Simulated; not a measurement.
Isolated molecules relaxed with PBE0-D4/def2-TZVP; ΔE leaves out vibrations. CBS: MP2 limit from def2 TZ/QZ plus the TZ coupled-cluster correction, frozen cores. This one scheme is used for every species. DFT in def2-TZVPP. B3LYP here is the variant with VWN-RPA as its local correlation; programs differ in this. Each species was taken in one conformer, which may not be the lowest.

Reaction (formal exchange of groups at the Si–Cl bond): `N[Si](N)(Cl)Cl` + ethane → `CC[Si](N)(N)Cl` + HCl

```tsv
level	ΔE (kcal/mol)
PBE-D4	25.4
PBE	26.4
PBE0	26.8
B3LYP	27.6
HF/def2-TZVPP	29.5
CCSD(T)/def2-TZVPP	24.7
SCS-MP2/def2-QZVPP	26.5
HF/CBS(def2)	29.5
```

(1) What does CCSD(T)/CBS give? (Estimate.)

Largest T1 diagnostic among the species: 0.009.

Results:

(1) Computed: +25.5 kcal/mol. The listed levels differ from it by -0.1, 0.9, 1.3, 2.1, 4.0, -0.8, 1.0, 4.0 kcal/mol.

The D4 term adds −1.5 kcal/mol with B3LYP and −1.0 kcal/mol with PBE0; it sums over pairs of atoms, weighted by their polarisabilities, and B3LYP, whose exchange is more repulsive, gets the larger term. In def2-TZVPP, CCSD(T) changes the Hartree–Fock value by −4.8 kcal/mol (the triples alone add −0.4 kcal/mol) and MP2 changes it by −3.7 kcal/mol.

CCSD(T)/CBS has its own doubt, a few kJ/mol and more with outer-core shells, so smaller differences from it don't rank the levels.

Wall times of runs on species here (2 to 15 atoms): PBE0-D4/def2-TZVPP single point (4 runs), 0.2 to 14 s each on 2 to 4 threads, plus one NVIDIA H100 GPU for one of the runs; CCSD(T)/def2-QZVPP single point (2 runs), 0.95 s to 4.8 min each on 2 threads. They ran on AMD EPYC 7R13 or Intel Xeon at 2.5 GHz (where recorded). Some hosts and some GPUs were shared, so the times are rough. The program was a development build.
